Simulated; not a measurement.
Pa+, configuration [Rn] 6d2 7s1 7p1 (not the ground configuration).

Calculated with a radial shooting solver on a logarithmic mesh with Libxc functionals: Dirac Kohn-Sham, BLYP, spin-unpolarised, spherical densities, point nucleus; open shells fill j = l - 1/2 first.

Energy parts (eV):
part                       energy
total                  -742946.86
kinetic                 906506.49
electron-nucleus      -1912800.35
Hartree                 276127.51
exchange-correlation    -12780.52

Orbitals (lengths in bohr, moments of r in powers of bohr; r(max) is where P^2 peaks):
orbital  occ.  eigenvalue (eV)       <r^4>      <r>      <r^2>    r(max)
1s1/2       2        -112820.0   2.070e-07  0.01386  0.0002695  0.008271
2s1/2       2        -20995.80  0.00002827  0.05744   0.003980   0.04933
2p1/2       2        -20234.30  0.00001625  0.04660   0.002750   0.03531
2p3/2       4        -16605.94  0.00003017  0.05669   0.003918   0.04413
3s1/2       2        -5292.358    0.001007   0.1495    0.02575    0.1392
3p1/2       2        -4947.465   0.0008569   0.1406    0.02317    0.1290
3p3/2       4        -4113.912    0.001346   0.1588    0.02932    0.1465
3d3/2       4        -3567.474   0.0008546   0.1370    0.02203    0.1128
3d5/2       6        -3397.495   0.0009730   0.1424    0.02367    0.1174
4s1/2       2        -1351.069     0.02060   0.3256     0.1198    0.3100
4p1/2       2        -1196.464     0.02107   0.3242     0.1198    0.3062
4p3/2       4        -980.3233     0.03184   0.3605     0.1477    0.3403
4d3/2       4        -734.0034     0.03371   0.3579     0.1476    0.3283
4d5/2       6        -694.1643     0.03782   0.3688     0.1566    0.3382
4f5/2       6        -370.8038     0.04144   0.3596     0.1518    0.2886
4f7/2       8        -360.5317     0.04384   0.3651     0.1563    0.2929
5s1/2       2        -310.9083      0.3785   0.6817     0.5194    0.6468
5p1/2       2        -251.4629      0.4580   0.7103     0.5664    0.6666
5p3/2       4        -200.8744      0.6950   0.7886     0.6976    0.7382
5d3/2       4        -113.8597       1.188   0.8850     0.8886    0.8006
5d5/2       6        -106.3191       1.343   0.9123     0.9443    0.8241
6s1/2       2         -59.0636       8.335    1.475      2.425     1.366
6p1/2       2         -41.2674       13.01    1.634      2.990     1.485
6p3/2       4         -32.0772       21.17    1.842      3.802     1.662
6d3/2       2         -11.5312       95.78    2.586      7.665     2.162
7s1/2       1         -11.0732       281.2    3.533      13.93     3.176
6d5/2       0         -10.7430       113.0    2.693      8.316     2.245
7p1/2       1          -7.3167       602.8    4.247      20.21     3.761
7p3/2       0          -6.1482       954.5    4.777      25.53     4.255

The highest occupied level is 7p1/2 at -7.317 eV. The configuration is held as typed, so some empty levels lie below it. The density falls to 0.001 e/bohr^3 at r = 5.19 bohr. Summed over all electrons, <r^2> = 94.93 bohr^2, which gives a Langevin (diamagnetic) susceptibility term of -75.2 x 10^-6 cm^3/mol.

Time and hardware: the calculation behind this took 0.28 s of wall time on one thread (processor not recorded).
